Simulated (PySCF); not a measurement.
Species: 4-fluorophenylboronic acid, C6H6BFO2.
Bonds: O1–B2, B2–O3, B2–C4, C4–C5 (aromatic), C5–C6 (aromatic), C6–C7 (aromatic), C7–F8, C7–C9 (aromatic), C9–C10 (aromatic), C4–C10 (aromatic). Hydrogens: H11 on O1; H12 on O3; H13 on C5; H14 on C6; H15 on C9; H16 on C10.

Level: wB97X-D/def2-SVPD in PySCF, non-relativistic, on one gas-phase PBE0-D3(BJ)/def2-SVP geometry that isn't relaxed in the solvent. The solvent is an IEF-PCM continuum (Bondi radii, 1.10 Å for H, scaled by 1.2). Specific hydrogen bonds and non-electrostatic terms are outside this model.

Gas phase at wB97X-D/def2-SVPD: HOMO -8.87 eV, LUMO 0.98 eV, dipole 3.80 D.

Task: What does the continuum do to the energy, the frontier levels and the dipole at wB97X-D/def2-SVPD in benzene and water?

Result: 
```tsv
solvent	ε	E(solvent) − E(gas) (kcal/mol)	polarisation term (kcal/mol)	distortion of the solute (kcal/mol)	HOMO (eV)	LUMO (eV)	dipole (D)
benzene	2.271	-4.20	-4.48	0.28	-8.92	0.96	4.22
water	78.36	-9.92	-11.54	1.62	-9.03	0.88	4.69
```

Polarisation term: ½ Σ q·V over the induced surface charges. Distortion: the rise of the solute's own energy as its density leaves the gas-phase optimum. From benzene to water the lowering changes by a factor 2.36, Onsager's factor (ε − 1)/(2ε + 1) by 2.14 and ε itself by 34.5.

Task: Which radius a makes the point-dipole formula ΔE = −[(ε − 1)/(2ε + 1)]·μ²/a³ give the value in water, with the gas-phase dipole?

Result: μ = 1.496 au and |ΔE| = 0.01582 Eh give a = 2.17 Å; the farthest nucleus lies 3.75 Å from the centroid of the nuclei, so such a sphere wouldn't even hold the nuclei. The formula assumes a rigid point dipole at the centre of a sphere.

Task: How does the static polarisability (wB97X-D/def2-SVPD, frozen core, with the continuum's full static response) change?

Result: 
```json
{"medium": "gas", "isotropic (au)": "89.9", "principal values (au)": "54.8, 95.5, 119.5", "⟨r²⟩ of the electrons (bohr²)": "1676.1"}
{"medium": "benzene", "isotropic (au)": "102.8", "principal values (au)": "61.8, 111.6, 134.9", "⟨r²⟩ of the electrons (bohr²)": "1675.0"}
{"medium": "water", "isotropic (au)": "122.8", "principal values (au)": "77.2, 137.4, 153.9", "⟨r²⟩ of the electrons (bohr²)": "1673.3"}
```

The isotropic value in water is 1.37 times the gas-phase one; no cavity-field correction is applied. ⟨r²⟩ is taken about the centre of nuclear charge.

Conformer computed: `[OH:1][B:2]([OH:3])[c:4]1[cH:5][cH:6][c:7]([F:8])[cH:9][cH:10]1`: O1–B2–C4–C5 179°, H–O1–B2–O3 0°, H–O3–B2–O1 0°.

The pairwise dispersion term of wB97X-D wasn't added to the energies; at a given geometry it leaves orbitals and properties as they are.

Timing: 3 timed runs behind this (TDDFT wB97X-D/def2-SVPD; inputs of 16 atoms) took 47 to 59 s of wall time each, on one thread of Arm Neoverse V2. The hosts were shared with other jobs, which can slow a run.
